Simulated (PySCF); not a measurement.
## NMR parameters of Fe(TeMe2)(CO)4

Fe(TeMe2)(CO)4, C6H6FeO4Te, point group C1.

Geometry (Å), atoms numbered from 1 in this order:
```xyz
18

Fe    0.4029    0.6032   -1.2341
Te    0.2970    0.5633    1.2989
C     0.8928   -1.4475    1.7430
C    -1.7807    0.2059    1.6890
H     0.2960   -2.1344    1.1298
H     0.7533   -1.6458    2.8134
H     1.9543   -1.5326    1.4754
H    -2.1136   -0.6458    1.0826
H    -1.9222    0.0104    2.7598
H    -2.3255    1.1119    1.3932
C     0.4609    0.6283   -2.9896
O     0.4935    0.6404   -4.1339
C     2.1674    0.4658   -1.1113
O     3.3110    0.3641   -1.0428
C    -0.3194    2.2259   -1.1905
O    -0.7894    3.2754   -1.1749
C    -0.5949   -0.8584   -1.2366
O    -1.2398   -1.8132   -1.1936
```

GIAO calculations in PySCF on the PBE0-D3(BJ)/def2-SVP structure: isolated species, scalar relativity only through the core potential, equivalent atoms averaged; basis pcSseg-1 (pcSseg-2 on Fe, def2-TZVP on Te).

Question: Give the isotropic shieldings (ppm) with B3LYP, PBE, PBE0.

Answer: 
| atoms | environment | B3LYP | PBE | PBE0 |
| --- | --- | --- | --- | --- |
| Fe1 | Fe bonded to 4 C, Te | -2857 | -1864 | -2976 |
| O12/O14/O16/O18 | oxygen bonded to C | -91.2 | -78.6 | -89.7 |
| C11/C13/C15/C17 | carbon bonded to Fe, O | -56.1 | -38.9 | -51.1 |
| C3/C4 | carbon bonded to Te, 3 H | 165.1 | 163.6 | 171.3 |
| H5/H6/H7/H8/H9/H10 | hydrogen on a carbon bonded to Te | 29.75 | 29.49 | 29.64 |
| HOMO–LUMO gap (eV) | – | 4.70 | 3.03 | 5.15 |

Question: And the chemical shifts, against references computed in the same way?

Answer: 
```tsv
atoms	nucleus, reference	B3LYP	PBE	PBE0
O12/O14/O16/O18	¹⁷O, H2O	425.2	413.3	424.3
C11/C13/C15/C17	¹³C, TMS	235.3	218.9	235.6
C3/C4	¹³C, TMS	14.1	16.4	13.1
H5/H6/H7/H8/H9/H10	¹H, TMS	1.64	1.71	1.63
```

Question: Which part of the shielding of Fe1 depends on the functional?

Answer: Diamagnetic: B3LYP 2053, PBE 2054, PBE0 2054 ppm; paramagnetic: B3LYP -4909, PBE -3918, PBE0 -5030 ppm. The diamagnetic part, set mainly by inner electrons, hardly moves; the paramagnetic part goes with low-lying magnetically allowed excitations and carries the spread.

Te is described by an effective core potential, so it has no shielding of its own here; spin–orbit effects on the atoms bonded to it, which can be large, are absent, and the values of these neighbours are rough. The averaged C atoms aren't alike in the static structure (σ from -70 to -50 ppm); the average presumes fast exchange among these sites. Unscaled 17O shifts of doubly bonded oxygen tend to come out too high, by tens of ppm or more. Experimental scales use liquid or dissolved standards, which lie at an offset from isolated H2O (liquid H2O: subtract about 36 ppm).

Run times: 3 timed runs behind this (inputs of 18 atoms) took 2.3 to 3.7 min of wall time each, on one thread of Arm Neoverse V2. The hosts were shared with other jobs.
